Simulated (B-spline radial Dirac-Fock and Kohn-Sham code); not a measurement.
**Form factor and incoherent scattering function of Lr³⁸⁺**

System: the Lr³⁸⁺ ion, configuration 1s2 2s2 2p6 3s2 3p6 3d10 4s2 4p6 4d10 4f14 5s2 5p3.

Calculated with an atomic code on a B-spline grid, using Dirac-Fock densities. f₀ is the Fourier transform of the spherical electron density, S the Waller-Hartree incoherent function, and s = sin θ/λ. The electron scattering factor follows from the Mott-Bethe formula f_e = 0.023934 Å⁻¹·(Z − f₀)/s².

| s (Å⁻¹) | f₀ | S | f_e (Å) |
| --- | --- | --- | --- |
| 0 | 65.000 | 0.000 | – |
| 0.05 | 64.911 | 0.076 | 364.653 |
| 0.1 | 64.644 | 0.303 | 91.802 |
| 0.15 | 64.203 | 0.673 | 41.269 |
| 0.2 | 63.596 | 1.175 | 23.577 |
| 0.25 | 62.830 | 1.796 | 15.383 |
| 0.3 | 61.917 | 2.520 | 10.925 |
| 0.35 | 60.868 | 3.330 | 8.232 |
| 0.4 | 59.699 | 4.208 | 6.477 |
| 0.45 | 58.423 | 5.137 | 5.269 |
| 0.5 | 57.057 | 6.103 | 4.398 |
| 0.6 | 54.113 | 8.094 | 3.250 |
| 0.7 | 50.991 | 10.100 | 2.540 |
| 0.8 | 47.801 | 12.074 | 2.064 |
| 0.9 | 44.636 | 13.988 | 1.725 |
| 1 | 41.568 | 15.829 | 1.470 |
| 1.1 | 38.650 | 17.591 | 1.273 |
| 1.2 | 35.914 | 19.272 | 1.115 |
| 1.4 | 31.048 | 22.392 | 0.879 |
| 1.6 | 26.991 | 25.219 | 0.711 |
| 1.8 | 23.676 | 27.803 | 0.586 |
| 2 | 21.010 | 30.198 | 0.491 |
| 2.5 | 16.522 | 35.618 | 0.331 |
| 3 | 13.970 | 40.340 | 0.237 |
| 3.5 | 12.204 | 44.211 | 0.177 |
| 4 | 10.662 | 47.220 | 0.138 |
| 5 | 7.983 | 51.443 | 0.091 |
| 6 | 6.198 | 54.363 | 0.064 |

f₀ starts at the number of electrons, 65, and has fallen to half at s ≈ 1.34 Å⁻¹. The sum of ⟨r²⟩ over the electrons is 4.858 bohr². For an ion f_e diverges as s goes to zero, because of the net charge.
